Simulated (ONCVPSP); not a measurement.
# Wu-Cohen ONCV dataset for protactinium, scalar-relativistic all-electron reference.

| Property | Result |
| --- | --- |
| Element | Pa (Z = 91) |
| Generator | ONCVPSP 4.0.1 |
| Type | optimised norm-conserving Vanderbilt (ONCV) |
| Functional | Wu-Cohen |
| Relativity | scalar-relativistic |
| Frozen core | [Xe] 4f14 5d10 |
| Valence charge | 13 |
| Reference configuration | 5f2 6s2 6p6 6d1 7s2 |
| Partial waves | 6s+7s: rc 2.10 bohr, ncon 5, nbas 8, qcut 6.8 1/bohr, 2 projectors; 6p: rc 2.55 bohr, ncon 4, nbas 8, qcut 5.5 1/bohr, 2 projectors, debl 2.5 Ha; 6d: rc 4.00 bohr, ncon 4, nbas 8, qcut 4.7 1/bohr, 2 projectors, debl 3.2 Ha; 5f: rc 1.30 bohr, ncon 3, nbas 7, qcut 9.5 1/bohr, 1 projector |
| Local potential | polynomial inside 1.05 bohr (lpopt 1, dvloc0 0 Ha) |
| Core correction | none |

Task: Is a potential produced?

Result: No. ONCVPSP 4.0.1 stopped with "ERROR pspot: first pseudo wave function has node, program will stop": the optimised pseudo-wave of the first projector has a node, so the radial equation cannot be inverted for a potential. It happened in the s channel.

Run time: the ONCVPSP run behind this lasted 0.26 s of wall time on one thread (processor not recorded).
